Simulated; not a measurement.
`C=[N][AlH][SiH3]` + NH₃ → `[NH2][AlH][SiH3]` + `C=N` at 500 K and 1 bar (ligand exchange at the Al–N bond).

Computed with an electronic-structure code on PBE0-D4/def2-TZVP structures; ΔE is electronic, products minus reactants. CBS: MP2 limit from def2 TZ/QZ plus the TZ coupled-cluster correction, frozen cores. This one scheme is used for every species. One conformer a species, not always the lowest.

| species | CCSD(T)/CBS energy (Eh) | H − E (kJ/mol) | S (J/(mol·K)) |
| --- | --- | --- | --- |
| `C=[N][AlH][SiH3]` | -627.43666 | 209.0 | 423.2 |
| NH₃ | -56.50880 | 108.2 | 211.8 |
| `[NH2][AlH][SiH3]` | -589.42853 | 193.0 | 388.8 |
| `C=N` | -94.52360 | 124.2 | 249.5 |

H − E and S are ideal-gas, rigid-rotor, harmonic terms from PBE0-D4/def2-TZVP, for one conformer and one mirror image of each species. 1 Eh = 2625.50 kJ/mol, R = 8.31446 J/(mol·K).

By hand: ΔE, ΔH, ΔS and ΔG.

ΔE = (-589.42853) + (-94.52360) − (-627.43666) − (-56.50880) = -0.00667 Eh = -17.5 kJ/mol. Δ(H − E) = 193.0 + 124.2 − 209.0 − 108.2 = 0.0, so ΔH = -17.5 kJ/mol. ΔS = 388.8 + 249.5 − 423.2 − 211.8 = 3.3 J/(mol·K). ΔG = -17.5 − 500 × (3.3)/1000 = -19.1 kJ/mol.

By hand: the equilibrium constant, and the temperature at which ΔG would vanish if ΔH and ΔS stayed fixed.

log₁₀ K = −ΔG/(RT ln 10) = 2.0. ΔH and −TΔS have one sign here, so there is no such temperature. One of them is within its doubt of zero, so this could turn.

The number of gas molecules stays the same, so ΔS is small and ΔH decides. A doubt of 5 kJ/mol in ΔE shifts log₁₀ K by 0.5 here. Other conformers and mirror images would add mixing entropy, several J/(mol·K) or more a flexible species. Modes under 60 cm⁻¹, often nearly free rotors, make the harmonic entropy too high. These are equilibria of isolated gas molecules and say nothing of rates. Largest T1 diagnostic: 0.015 (customary marks: 0.02 for closed shells, 0.045 for open ones).

Wall times of runs on species here (4 to 10 atoms): PBE0-D4/def2-TZVP relaxation (4 runs), 2.4 s to 3.9 min each; PBE0-D4/def2-TZVP vibrational analysis (4 runs), 7.5 s to 2.1 min each. They ran on 2 threads of various AMD EPYC and Intel Xeon processors (where recorded). Some hosts were shared, so the times are rough. The program was a development build.
